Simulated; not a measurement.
Coulomb parameter of the 4d shell of the ruthenium ion Ru2+ in the model configuration [Kr] 4d4.5 5s1.5, as a second difference U = [E(n + 0.5) + E(n - 0.5) - 2 E(n)] / (0.5)^2 with all orbitals relaxed. "Bare": the charge of the atom changes with n. "Screened": the 5s shell takes up the change at fixed total charge, which measures U(4d,4d) + U(5s,5s) - 2 U(4d,5s). Calculated with a radial shooting solver on a logarithmic mesh with Libxc functionals: scalar-relativistic Kohn-Sham, PBE, spin-unpolarised, spherical densities, point nucleus. Estimate both.

Answer. U(bare) = 13.130 eV, U(screened by 5s) = 1.962 eV, against the Slater integral F0(4d,4d) = 17.048 eV with frozen orbitals.

Run times: 5 timed runs behind this took 0.11 to 0.12 s of wall time each (median 0.11 s), on one thread (processor not recorded).
